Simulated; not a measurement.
CH₇GaSSi, SMILES `[SiH3][CH2][GaH][SH]`. The species carries charge 0 and has multiplicity 1. Correlated methods include outer-core shells of Ga, which these sets cover unevenly. Scalar relativity is left out up to krypton.

```xyz
11

Si   -0.939   -0.531    1.144
C     0.293    0.744    0.556
Ga    0.448    0.823   -1.399
S     1.293   -0.923   -2.446
H    -0.489   -1.892    0.745
H    -1.102   -0.507    2.623
H    -2.273   -0.289    0.528
H     1.276    0.488    0.965
H     0.016    1.732    0.933
H     0.014    2.008   -2.318
H     1.462   -1.653   -1.331
```

**Question.** Give the diagnostics of a CCSD(T)/def2-TZVPP run (frozen core, the Gaussian-basis code of the program). (An estimate is asked.)

**Answer.** Computed: T1 = 0.0125, largest single amplitude 0.022, largest double 0.025, (T) share of the correlation energy 4.0 %, 9 CCSD cycles. The RHF solution is stable towards an unrestricted one. T1 lies under the customary mark of 0.02 for closed shells.
